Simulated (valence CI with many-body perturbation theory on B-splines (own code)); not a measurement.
**Energy levels of At¹¹⁺**

Computed by relativistic CI+MBPT: six valence electrons over a frozen Dirac-Fock core [Xe] 4f14, radial functions for each j: 7 s, 7 p, 8 d, 6 f, 4 g, 1 h, with the one-electron correlation potential Σ1 (screened to all orders), the two-electron term Σ2, the three-electron term Σ3, Breit, model QED; selected single and double excitations, second order for the rest, scaled by the run's own slope (own B-spline code, finite nucleus).

No measured spectrum was set against this ion. As an estimate, terms of the open shell hold to 2 to 4 % of their energy, and close levels can change places. Core correlation moves these levels by up to 2300 cm⁻¹, and in measured spectra 5 to 20 % of such shifts remained as error; rates that hang on mixing are uncertain with them. Not all symmetries were solved, so the list stops early. Among the levels kept, up to 880 cm⁻¹ of a level comes from second order outside the variational space, and about a tenth of that is noise between levels of different J, which matters for small intervals. Only levels of the ground parity were solved; by the run's estimate the other parity begins above the list, which can be wrong where configurations are misplaced.

Levels 1 to 6 of 6, with energies above the lowest level, (5d3/2^4 5d5/2^2) J=4. "Leading %" is the weight of the configuration and term that name the level; weights of strongly mixed levels are sums over their largest components and can fall short. In the jj column 3d3/2^4 stands for four electrons in 3d with j = 3/2. Lifetimes count E1, E2, E3, M1 and M2 decay at the calculated energies, and are blank where another channel may lead or the interval is too uncertain; long ones can be off by a factor of two.

```tsv
No.	Configuration	Term	J	E (cm⁻¹)	Leading %	Lifetime	Second component	Leading jj
1	5d6	5D	4	0.0	53		32 % 5d6 3F	5d3/2^4 5d5/2^2 (84 %)
2	5d6	3P	2	9588	40	892 s	26 % 5d6 5D	5d3/2^4 5d5/2^2 (87 %)
3	5d6	5D	0	25547	40	22.4 s	37 % 5d6 3P	5d3/2^4 5d5/2^2 (64 %)
4	5d6	5D	3	27164	78	1.71 ms	13 % 5d6 3F	5d3/2^3 5d5/2^3 (88 %)
5	5d6	5D	1	33122	63	1.84 ms	24 % 5d6 3P	5d3/2^3 5d5/2^3 (89 %)
6	5d6	5D	4	34333	31	1.31 ms	24 % 5d6 3H	5d3/2^3 5d5/2^3 (83 %)
```

The ionisation energy to 5d5 6S_5/2 of the next ion comes out as 214.05 eV (NIST: 212 ± 2.5 eV (theoretical)). All 6 levels together are meant to be complete up to 43699 cm⁻¹.

The run behind this took 38 min on one thread of Intel Xeon at 2.3 GHz. The host was shared with other jobs, which can slow a run.
